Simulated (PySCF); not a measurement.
**From a computed spectrum to the compound**

A species of 13 atoms with charge 0 has these harmonic modes (BP86, small Gaussian bases with core potentials, PySCF 2.14.0):

```tsv
cm⁻¹	km/mol	symmetry
41	6.2	a2
56	0.0	a1
62	0.0	e
62	0.0	e
64	0.2	e
64	0.2	e
207	3.0	a2
245	6.8	e
245	6.8	e
248	8.4	a2
263	2.9	e
263	2.9	e
286	0.0	a1
321	131.0	e
321	131.0	e
784	107.2	e
784	107.2	e
797	0.0	a1
1024	0.1	e
1024	0.1	e
1024	0.0	a2
1300	1.1	e
1300	1.1	e
1301	137.8	a2
1354	213.3	e
1354	213.3	e
1359	0.0	a1
1556	5.9	e
1556	5.9	e
1570	800.0	a2
2945	144.9	e
2945	144.9	e
2948	0.0	a1
```

Question: Which species is it, and in which structure?

Answer: Nd(HCOO)3 (singlet in the valence; each metal's 4f electrons, 3 of them, lie in its core potential, out of spins and levels):
```xyz
13

Nd    0.0000    0.0000    0.0000
O     2.1376    0.1346    1.1079
O     2.1376   -0.1346   -1.1079
C     2.7580    0.0000    0.0000
H     3.8788    0.0000    0.0000
O    -1.1853    1.7839    1.1079
O    -0.9522    1.9185   -1.1079
C    -1.3790    2.3885    0.0000
H    -1.9394    3.3591    0.0000
O    -0.9522   -1.9185    1.1079
O    -1.1853   -1.7839   -1.1079
C    -1.3790   -2.3885    0.0000
H    -1.9394   -3.3591    0.0000
```
Ideal gas at 298.15 K and 1 bar: S = 483.4 J/(mol K), Cp = 165.0 J/(mol K), H − H(0 K) = 34.9 kJ/mol (rigid rotor, harmonic modes, spin degeneracy alone, that of the 4f electrons in the core included; the modes under 60 cm⁻¹ make these uncertain). An lcecp potential fixes the number of 4f electrons, so in runs with it no electron can move into or out of that shell.
 The answer isn't unique; the calculation gave this one.

Timing: the PySCF run behind this (13 atoms in its input) took 1.7 min of wall time on 4 threads of Arm Neoverse V2. The host was shared with other jobs.
